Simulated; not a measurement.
InMe3 (C₃H₉In). Total charge 0; singlet. Geometry r2SCAN-D4/def2-SVP; atoms count from 1.

| atom | x (Å) | y (Å) | z (Å) |
| --- | --- | --- | --- |
| In1 | -0.003 | 0.001 | -0.006 |
| C2 | 1.566 | -1.407 | -0.560 |
| H3 | 1.206 | -2.447 | -0.579 |
| H4 | 2.400 | -1.337 | 0.157 |
| H5 | 1.968 | -1.153 | -1.554 |
| C6 | 0.413 | 2.140 | 0.016 |
| H7 | 0.304 | 2.530 | 1.041 |
| H8 | -0.314 | 2.674 | -0.616 |
| H9 | 1.428 | 2.371 | -0.340 |
| C10 | -1.982 | -0.732 | 0.538 |
| H11 | -2.685 | 0.085 | 0.755 |
| H12 | -1.909 | -1.379 | 1.427 |
| H13 | -2.394 | -1.346 | -0.280 |

In the def2 sets In takes a core potential; there is no spin–orbit coupling.

Q: Estimate the Mulliken populations from the PBE0/def2-TZVP orbitals of the program.

A: 
```
atom  charge (e)
 In1        0.83
  C2       -0.69
  H3        0.14
  H4        0.14
  H5        0.14
  C6       -0.69
  H7        0.14
  H8        0.14
  H9        0.14
 C10       -0.69
 H11        0.14
 H12        0.14
 H13        0.14
```
Mulliken values depend strongly on the basis.

Q: And the Mayer bond orders between heavy atoms (over 0.3)?

A: In1–C2 0.87 (2.18 Å); In1–C6 0.87 (2.18 Å); In1–C10 0.87 (2.18 Å).
